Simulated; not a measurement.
All-electron atom: Sm IV in [Xe] 4f3 5d2 (not the ground configuration). Calculated with a radial shooting solver on a logarithmic mesh with Libxc functionals: Dirac Kohn-Sham, PBEsol, spin-unpolarised, spherical densities, finite nucleus; open shells are shared between the two j in proportion to 2j + 1; Fermi nuclear charge, rms radius 5.0819 fm.

Unscreened Slater integrals over Kohn-Sham orbitals (hartree). Large and small components are both included.

integral            value
F0(5d5/2,5d5/2)   0.44147
F2(5d5/2,5d5/2)   0.23392
F4(5d5/2,5d5/2)   0.15656
F0(5d5/2,5d3/2)   0.44477
F2(5d5/2,5d3/2)   0.23557
G2(5d5/2,5d3/2)   0.23546
G4(5d5/2,5d3/2)   0.15759
F0(5d5/2,4f7/2)   0.55772
F2(5d5/2,4f7/2)   0.14950
F4(5d5/2,4f7/2)  0.074014
G1(5d5/2,4f7/2)  0.062483
G3(5d5/2,4f7/2)  0.054308
G5(5d5/2,4f7/2)  0.042387
F0(5d5/2,4f5/2)   0.55828
F2(5d5/2,4f5/2)   0.14840
F4(5d5/2,4f5/2)  0.073217
G1(5d5/2,4f5/2)  0.061144
G3(5d5/2,4f5/2)  0.053397
G5(5d5/2,4f5/2)  0.041729
F0(5d3/2,5d3/2)   0.44817
F2(5d3/2,5d3/2)   0.23737
F0(5d3/2,4f7/2)   0.56524
F2(5d3/2,4f7/2)   0.15385
G3(5d3/2,4f7/2)  0.056701
G5(5d3/2,4f7/2)  0.044152
F0(5d3/2,4f5/2)   0.56583
F2(5d3/2,4f5/2)   0.15273
G1(5d3/2,4f5/2)  0.064456
G3(5d3/2,4f5/2)  0.055829
F0(4f7/2,4f7/2)    1.1264
F2(4f7/2,4f7/2)   0.54459
F4(4f7/2,4f7/2)   0.34357
F6(4f7/2,4f7/2)   0.24771
F0(4f7/2,4f5/2)    1.1310
F2(4f7/2,4f5/2)   0.54681
F4(4f7/2,4f5/2)   0.34497
G2(4f7/2,4f5/2)   0.54566
G4(4f7/2,4f5/2)   0.34428
G6(4f7/2,4f5/2)   0.24824
F0(4f5/2,4f5/2)    1.1357
F2(4f5/2,4f5/2)   0.54909
F4(4f5/2,4f5/2)   0.34642

Time and hardware: the calculation behind this needed 0.18 s of wall time on one thread of Intel Xeon Platinum 8488C. The host was shared with other jobs, which can slow a run.
